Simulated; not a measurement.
Reactions of `C[Se][In]([F])[F]`.

Program: an electronic-structure code. Geometries: PBE0-D4/def2-TZVP. ΔE: electronic, gas phase. CCSD(T)/CBS adds triple-zeta CCSD(T) − MP2 to the extrapolated MP2 energy (def2 sets, frozen cores). This one scheme is used for every species. Functionals use def2-TZVPP. def2 core potentials past Kr. For Br, Ge, In, Se, Zr outer-core shells are correlated without core-valence functions, which leaves a few kJ/mol of doubt a bond. Scalar relativity is left out up to krypton. One conformer a species, not always the lowest. Close contacts that the SMILES don't draw, and that count in the energies: H···Zr 2.72 Å in `C[Se][Zr]([F])([F])[Cl]`; Cl···B 2.13 Å in `BC(C)Cl`; Cl···B 2.30 Å in `CBC(C)Cl`.

```tsv
reaction	CCSD(T)/CBS(def2) (eV)
`C[Se][In]([F])[F]` + acetylene → `C#[C][In]([F])[F]` + `C[SeH]`	?
`C[Se][In]([F])[F]` + `C[SiH3]` → `C[SiH2][Se]C` + `[F][InH][F]`	0.38
`C[Se][In]([F])[F]` + `C[O][Ge]([CH3])([NH2])[Cl]` → `C[O][Ge]([CH3])([Cl])[Se]C` + `[NH2][In]([F])[F]`	0.53
`C[Se][In]([F])[F]` + `[F][Zr]([F])([Cl])[SeH]` → `C[Se][Zr]([F])([F])[Cl]` + `[F][In]([F])[SeH]`	-0.01
`C[Se][In]([F])[F]` + `[InH3]` → `C[Se][InH2]` + `[F][InH][F]`	?
`C[Se][In]([F])[F]` + tert-butylamine → `CC(C)(C)[NH][In]([F])[F]` + `C[SeH]`	0.95
`C[Se][In]([F])[F]` + `BC(C)Cl` → `CBC(C)Cl` + `[F][In]([F])[SeH]`	-0.54
`C[Se][In]([F])[F]` + SiH₄ → `C[Se][SiH3]` + `[F][InH][F]`	0.44
`C[Se][In]([F])[F]` + HBr → `[F][In]([F])[Br]` + `C[SeH]`	-0.08
`C[Se][In]([F])[F]` + `[Cl][InH2]` → `C[Se][InH][Cl]` + `[F][InH][F]`	?
```

(1) Fill in the missing values. (An estimate is asked.)

Largest T1 diagnostic: 0.017, for `[F][InH][F]`.

Results:

(1) The calculation gave: `C[Se][In]([F])[F]` + acetylene → `C#[C][In]([F])[F]` + `C[SeH]`: +0.91 eV; `C[Se][In]([F])[F]` + `[InH3]` → `C[Se][InH2]` + `[F][InH][F]`: -0.23 eV; `C[Se][In]([F])[F]` + `[Cl][InH2]` → `C[Se][InH][Cl]` + `[F][InH][F]`: -0.18 eV.

Wall times of runs on species here (2 to 18 atoms): PBE0-D4/def2-TZVPP single point (25 runs), 0.4 to 14 s each on 2 to 4 threads, plus one NVIDIA H100 GPU for 4 of the runs; PBE0-D4/def2-TZVP vibrational analysis (22 runs), 3.5 s to 20 min each on 2 to 4 threads, plus one NVIDIA H100 GPU for 2 of the runs. They ran on various AMD EPYC and Arm Neoverse processors (where recorded). Some hosts and some GPUs were shared, so the times are rough. The program was a development build.
